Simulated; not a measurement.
Task: The table gives one normalised radial function P(r) = r R(r) (large component) of No59+ in [Kr] 4d7 (r in bohr). All-electron calculation, Dirac Kohn-Sham, AM05, spin-unpolarised, spherical densities, finite nucleus; open shells are shared between the two j in proportion to 2j + 1; Fermi nuclear charge, rms radius 5.9 fm (estimated from 0.836 A^(1/3) + 0.57 fm). Program: a radial shooting solver on a logarithmic mesh with Libxc functionals.

r            P
0.0004929   0.2921
0.0005558   0.3145
0.0006267   0.3382
0.0007065   0.3631
0.0007903   0.3874
0.000891    0.4145
0.001005    0.4426
0.001133    0.4715
0.001277    0.5009
0.00144     0.5307
0.001624    0.5604
0.001816    0.5876
0.002048    0.6155
0.002309    0.6416
0.002603    0.6648
0.002935    0.6842
0.003309    0.6985
0.003731    0.7062
0.004173    0.7060
0.004705    0.6963
0.005305    0.6747
0.005981    0.6392
0.006744    0.5879
0.007604    0.5187
0.008573    0.4300
0.009589    0.3289
0.01081     0.2005
0.01219     0.0524
0.01374    -0.1129
0.0155     -0.2907
0.01747    -0.4739
0.0197     -0.6527
0.02204    -0.8042
0.02484    -0.9357
0.02801    -1.0185
0.03158    -1.0347
0.03561    -0.9683
0.04015    -0.8077
0.04527    -0.5497
0.05063    -0.2284
0.05709     0.1797
0.06437     0.6149
0.07258     1.0213
0.08183     1.3327
0.09226     1.4814
0.104       1.4125
0.1164      1.1276
0.1312      0.5983
0.1479     -0.1038
0.1668     -0.8752
0.188      -1.5869
0.212      -2.1141
0.239      -2.3691
0.2674     -2.3390
0.3015     -2.0600
0.3399     -1.6198
0.3832     -1.1345
0.4321     -0.7033
0.4872     -0.3822
0.5493     -0.1800
0.6144     -0.0773
0.6927     -0.0264
0.781      -0.0074
0.8806     -0.0017

Which n and l does it have? It may be an empty orbital.

Result: n = 4, l = 0: the number of nodes gives n - l - 1 = 3, the rise at small r points to l (this Dirac orbital starts outside the nucleus as r^gamma with gamma = sqrt((l + 1)^2 - (Z/c)^2) = 0.67; the j = 1/2 orbital of l + 1 starts with the same power, but with a smaller coefficient, and then steepens), and the extent must fit the shell. The curve is that of 4s1/2. 4s1/2: eigenvalue -4917.1 eV, 3 radial nodes at r = 0.0127, 0.0542, 0.145 bohr, <r> = 0.253 bohr, 90 % of the charge inside 0.360 bohr.

The calculation behind this needed 0.15 s on one thread (processor not recorded).
